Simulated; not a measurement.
C12H18NiO4⁺, that is Ni(3-Meacac)2 with one electron fewer. The state is a quartet with charge 1. Geometry PBE-D4/def2-SVP, that of the neutral triplet; atoms count from 1.

Cartesian coordinates in Å:
```
Ni -0.034 0.036 -0.022
O 0.050 0.485 -1.872
C 1.071 0.855 -2.559
C 0.768 1.130 -4.021
C 2.389 1.011 -2.044
C 3.526 1.454 -2.941
C 2.673 0.763 -0.669
C 4.087 0.952 -0.159
O 1.827 0.379 0.216
H 1.010 2.176 -4.299
H 1.355 0.468 -4.690
H -0.308 0.952 -4.196
H 4.359 0.719 -2.956
H 3.968 2.420 -2.614
H 3.204 1.590 -3.988
H 4.115 0.729 0.923
H 4.441 1.990 -0.328
H 4.798 0.285 -0.688
O -1.254 0.912 1.151
C -2.140 0.387 1.918
C -2.936 1.396 2.727
C -2.394 -1.009 2.040
C -3.466 -1.525 2.976
C -1.648 -1.958 1.280
C -1.952 -3.434 1.435
O -0.708 -1.685 0.450
H -4.020 1.340 2.497
H -2.822 1.226 3.818
H -2.570 2.409 2.482
H -3.053 -2.205 3.753
H -4.248 -2.104 2.439
H -3.984 -0.710 3.509
H -1.281 -4.013 0.776
H -3.007 -3.656 1.170
H -1.813 -3.766 2.484
```

Single mean-field runs in def2-TZVP are fitted with def2-universal-jkfit. At PBE0-D4/def2-TZVP a doublet of charge 1 lies 0.09 eV below the quartet at the same geometry.

Estimate the Mulliken populations of the heavy atoms from the PBE0/def2-TZVP orbitals of the program.


```tsv
atom	charge (e)	spin (α − β)	d electrons
Ni1	0.62	1.68	8.39
O2	-0.38	0.17	–
C3	0.38	-0.04	–
C4	-0.42	0.01	–
C5	-0.12	0.36	–
C6	-0.40	-0.02	–
C7	0.34	-0.05	–
C8	-0.36	0.01	–
O9	-0.37	0.18	–
O19	-0.38	0.17	–
C20	0.38	-0.04	–
C21	-0.42	0.01	–
C22	-0.12	0.36	–
C23	-0.40	-0.02	–
C24	0.34	-0.05	–
C25	-0.36	0.01	–
O26	-0.37	0.18	–
```
Mulliken values depend strongly on the basis.

Where does the spin sit?

Summed by element: Ni 1.68, O 0.71, C 0.53, H 0.09, of 3 unpaired in all. Largest on single atoms: Ni1 1.68, C22 0.36, C5 0.36.

And the Mayer bond orders between heavy atoms (over 0.3)?

Ni1–O2 0.56 (1.91 Å); Ni1–O9 0.56 (1.91 Å); Ni1–O19 0.56 (1.91 Å); Ni1–O26 0.56 (1.91 Å); O2–C3 1.44 (1.28 Å); C3–C4 1.02 (1.52 Å); C3–C5 1.19 (1.42 Å); C5–C6 0.99 (1.51 Å); C5–C7 1.16 (1.43 Å); C7–C8 1.06 (1.51 Å); C7–O9 1.45 (1.28 Å); O19–C20 1.44 (1.28 Å); C20–C21 1.02 (1.52 Å); C20–C22 1.19 (1.42 Å); C22–C23 0.99 (1.51 Å); C22–C24 1.16 (1.43 Å); C24–C25 1.06 (1.51 Å); C24–O26 1.45 (1.28 Å).
